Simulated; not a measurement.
CH4ClInOS (`C[O][In]([SH])[Cl]`). The species carries charge 0 and has multiplicity 1. In takes the def2 core potential. The structure was optimised at the PBE0-D4/def2-TZVP level. It is one conformer, not always the lowest.

```xyz
9

C    -0.802   -1.486   -0.223
O     0.358   -0.698   -0.093
In    0.301    1.248    0.170
S     2.271    2.506    0.424
Cl   -1.820    2.183    0.191
H    -0.728   -2.093   -1.133
H    -0.892   -2.165    0.633
H    -1.728   -0.901   -0.285
H     3.039    1.407    0.318
```

**Question.** What is the dipole moment at PBE/def2-TZVPP? (Best estimate.)

**Answer.** Computed: 1.39 D, with components (0.95, -1.01, -0.05) D in this frame, pointing from negative to positive charge.

**Question.** And with r2SCAN, B3LYP, ωB97M-V? (Best estimate.)

**Answer.** Computed: r2SCAN 1.42 D, B3LYP 1.31 D, ωB97M-V 1.24 D.

**Question.** Give the Mulliken charges with PBE, ωB97M-V, r2SCAN in def2-TZVPP. (Estimate.)

**Answer.** Computed: 
```json
{"atom": "C1", "PBE": "-0.11", "ωB97M-V": "-0.15", "r2SCAN": "0.04"}
{"atom": "O2", "PBE": "-0.42", "ωB97M-V": "-0.50", "r2SCAN": "-0.50"}
{"atom": "In3", "PBE": "0.79", "ωB97M-V": "0.83", "r2SCAN": "0.88"}
{"atom": "S4", "PBE": "-0.32", "ωB97M-V": "-0.30", "r2SCAN": "-0.33"}
{"atom": "Cl5", "PBE": "-0.34", "ωB97M-V": "-0.34", "r2SCAN": "-0.37"}
{"atom": "H6", "PBE": "0.09", "ωB97M-V": "0.11", "r2SCAN": "0.05"}
{"atom": "H7", "PBE": "0.09", "ωB97M-V": "0.11", "r2SCAN": "0.05"}
{"atom": "H8", "PBE": "0.09", "ωB97M-V": "0.10", "r2SCAN": "0.05"}
{"atom": "H9", "PBE": "0.14", "ωB97M-V": "0.14", "r2SCAN": "0.13"}
```

B3LYP here is the variant with VWN-RPA as its local correlation; programs differ in this.

Wall-clock times of runs on this molecule (9 atoms): PBE0-D4/def2-TZVPP single point, 3.9 s; B97M-V/def2-TZVPP single point, 12 s; wB97M-V/def2-TZVPP single point, 14 s; PBE0-D4/def2-TZVP relaxation, 1.9 min; PBE0-D4/def2-TZVP vibrational analysis, 2.9 min. They ran on 4 threads of Arm Neoverse V2. The hosts were shared with other jobs. The program was a development build.
